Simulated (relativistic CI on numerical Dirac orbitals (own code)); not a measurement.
Slater and spin-orbit integrals, Db²⁷⁺

Method of calculation: Dirac-Coulomb-Breit CI, KLI orbitals optimised for each configuration, model QED (radiative potential, 1s self-energy scaled to tabulated hydrogen-like ionisation energies), unscaled Slater integrals (own radial code, finite nucleus).

Slater integrals F^k, G^k are unscaled and averaged over j, outside the closed core [Kr] 4d10 4f14; ζ comes from projecting the Hamiltonian with its Breit term on Σ l·s of the shell.

- 5s²5p⁶5d⁹5f: ζ(5d) = 76560, F^2(5d,5f) = 158900, F^4(5d,5f) = 108520, G^1(5d,5f) = 196800, G^3(5d,5f) = 126380, G^5(5d,5f) = 92359, ζ(5f) = 12553 cm⁻¹; <r>(5d) = 0.6149, <r^2>(5d) = 0.4253, <r>(5f) = 0.6708, <r^2>(5f) = 0.5102 (bohr units).
- 5s²5p⁶5d⁹6s: ζ(5d) = 77016, G^2(5d,6s) = 43944 cm⁻¹; <r>(5d) = 0.6137, <r^2>(5d) = 0.4237, <r>(6s) = 0.885, <r^2>(6s) = 0.8689 (bohr units).
- 5s²5p⁶5d⁹5g: ζ(5d) = 76713, F^2(5d,5g) = 150660, F^4(5d,5g) = 100110, G^2(5d,5g) = 131040, G^4(5d,5g) = 93497, G^6(5d,5g) = 71182, ζ(5g) = 678.9 cm⁻¹; <r>(5d) = 0.6146, <r^2>(5d) = 0.4249, <r>(5g) = 0.7464, <r^2>(5g) = 0.6281 (bohr units).

Averages of the first 10 configurations, taken without configuration mixing, which lowers the lowest level and can move excited configurations by several eV; other configurations of the list can lie among them:

```csv
Configuration,Parity,States,Average energy above the lowest level (eV)
5s²5p⁶5d¹⁰,even,1,0.0
5s²5p⁶5d⁹5f,odd,140,184.4
5s²5p⁶5d⁹6s,even,20,188.6
5s²5p⁶5d⁹5g,even,180,360.5
5s²5p⁵5d¹⁰5f,even,84,400.2
5s²5p⁶5d⁹6p,odd,60,268.0
5s²5p⁵5d¹⁰5g,odd,108,576.7
5s5p⁶5d¹⁰5f,odd,28,597.1
5s²5p⁶5d⁹6d,even,100,355.8
5s²5p⁵5d¹⁰6s,odd,12,405.5
```

Run time: the calculation behind this took 1.5 s on one thread of Arm Neoverse N1. The host was shared, so the time is rough.
